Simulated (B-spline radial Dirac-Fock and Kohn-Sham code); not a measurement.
# Auger decay of the 1s hole in Mg²⁺

System: Mg²⁺ in the configuration 1s2 2s2 2p6, inside a Watson sphere of charge -2 and radius 2.7 Å (a model of the Madelung potential; inside it an electron's potential energy is raised by 10.7 eV).

These are calculated numbers from a B-spline atomic structure program; the model is independent-particle rates on relativistic LDA orbitals of the hole state (multipoles up to L = 3, Coulomb Auger matrix elements, transition energies from Dirac-Fock). Kinetic energies are configuration averages from the vacuum level; the two-hole energies are estimated from single-hole states. In a light atom the jj labels are a bookkeeping device: LS coupling regroups the channels of one nl pair.

```
transition  kinetic energy (eV)  width (meV)  share (%)
    K-L1L1               1073.9         28.4        8.4
    K-L1L2               1118.4         30.3        9.0
    K-L1L3               1118.7         59.4       17.6
    K-L2L2               1154.7         5.31        1.6
    K-L3L3               1156.6         78.0       23.1
    K-L2L3               1156.9          136       40.4
```

The listed channels hold 100 % of the non-radiative rate. Summed by principal shells, of 0.338 eV in all: KLL 100.0 %.
